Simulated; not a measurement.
Consider the redistribution: `C[SiH](C)[AlH2]` + `BN(C)[SiH2]C` → `BN([SiH2]C)[SiH](C)C` + `[CH3][AlH2]`.

Gas-phase electronic energies from the program, PBE0-D4/def2-TZVP geometries. CCSD(T)/CBS adds triple-zeta CCSD(T) − MP2 to the extrapolated MP2 energy (def2 sets, frozen cores). This one scheme is used for every species. Functionals use def2-TZVPP. One conformer a species, not always the lowest.

`C[SiH](C)[AlH2]`:

Cartesian coordinates in Å:
```
C -1.352 0.754 -0.932
Si -0.295 -0.306 0.212
C 0.913 -1.339 -0.800
Al 0.815 1.006 1.977
H -2.089 1.330 -0.367
H -0.737 1.460 -1.495
H -1.889 0.129 -1.650
H -1.214 -1.256 0.922
H 0.377 -1.965 -1.519
H 1.604 -0.702 -1.359
H 1.507 -1.993 -0.158
H 2.177 0.516 2.644
H 0.183 2.363 2.525
```

`BN(C)[SiH2]C`:

```xyz
15

B    -0.775   -0.926   -1.716
N    -0.422    0.009   -0.743
C    -1.366    1.016   -0.275
Si    1.173    0.037   -0.009
C     1.094   -0.395    1.804
H    -1.881   -0.902   -2.183
H     0.032   -1.738   -2.069
H    -1.589    0.891    0.790
H    -2.300    0.934   -0.830
H    -0.966    2.026   -0.415
H     2.033   -0.916   -0.747
H     1.711    1.421   -0.153
H     2.095   -0.361    2.243
H     0.693   -1.401    1.947
H     0.466    0.307    2.358
```

`BN([SiH2]C)[SiH](C)C`:

Cartesian coordinates in Å:
```
B 0.605 -2.173 0.501
N 0.162 -0.918 0.047
Si 1.065 -0.191 -1.272
C 2.691 0.500 -0.683
Si -1.206 -0.091 0.784
C -2.640 -0.029 -0.408
C -0.693 1.633 1.288
H 1.546 -2.697 -0.037
H 0.057 -2.722 1.416
H 1.281 -1.203 -2.338
H 0.227 0.908 -1.832
H 3.309 -0.293 -0.254
H 3.243 0.953 -1.511
H 2.534 1.263 0.082
H -1.581 -0.878 1.988
H -2.379 0.525 -1.313
H -2.944 -1.036 -0.701
H -3.501 0.464 0.052
H 0.142 1.603 1.992
H -1.524 2.150 1.775
H -0.393 2.231 0.424
```

`[CH3][AlH2]`:

```xyz
7

C     0.542    0.675    0.227
Al   -0.617   -0.817   -0.257
H     1.499    0.653   -0.302
H     0.056    1.620   -0.042
H     0.740    0.720    1.301
H    -0.514   -1.490   -1.694
H    -1.705   -1.361    0.767
```

Is it downhill or uphill in electronic energy at CCSD(T)/CBS, and by how much? (Estimate.)

The calculation gave: Downhill: ΔE = -140.1 kJ/mol.

What do these levels give: r2SCAN0-D4, revPBE, BLYP, CCSD(T)/def2-SVP, CCSD(T)/def2-TZVPP, MP2/CBS(def2)? (Estimate.)

The calculation gave: r2SCAN0-D4 -139.7, revPBE -106.5, BLYP -118.4, CCSD(T)/def2-SVP -117.0, CCSD(T)/def2-TZVPP -136.3, MP2/CBS(def2) -152.9 kJ/mol.

Largest T1 diagnostic among the species: 0.012.

Leaving LDA and LC-ωPBE aside and taking each functional with its dispersion term where it has one, the values, not all of them listed here, spread over 29.0 kJ/mol, from ωB97M-V to PBE-D4. LDA lies −7.5 kJ/mol from PBE without D4. From BLYP to BHLYP (50 % exact exchange), in def2-TZVPP and without D4, ΔE moves by −16.5 kJ/mol. The D4 term adds −11.1 kJ/mol with B3LYP and −6.7 kJ/mol with PBE0; it sums over pairs of atoms, weighted by their polarisabilities, and B3LYP, whose exchange is more repulsive, gets the larger term.

B3LYP here is the variant with VWN-RPA as its local correlation; programs differ in this.

Wall times of runs on species here (7 to 21 atoms): PBE-D4/def2-TZVPP single point (4 runs), 1.3 to 9.5 s each on 2 to 4 threads, plus one NVIDIA H100 GPU for one of the runs; LC-wPBE/def2-TZVPP single point (3 runs), 2.8 to 9.5 s each on 4 threads, plus one NVIDIA H100 GPU for one of the runs; CCSD(T)/def2-SVP single point (4 runs), 0.55 to 8 s each on 2 to 4 threads, plus one NVIDIA H100 GPU for one of the runs; B97M-V/def2-TZVPP single point (4 runs), 4.2 to 11 s each on 2 to 4 threads, plus one NVIDIA H100 GPU for one of the runs; PBE0-D4/def2-TZVP relaxation (4 runs), 4.3 to 52 s each on 2 to 4 threads, plus one NVIDIA H100 GPU for one of the runs; PBE0-D4/def2-TZVP vibrational analysis (3 runs), 36 s to 3.6 min each on 2 to 4 threads. They ran on various AMD EPYC and Arm Neoverse processors (where recorded). Some hosts and some GPUs were shared, so the times are rough. The program was a development build.
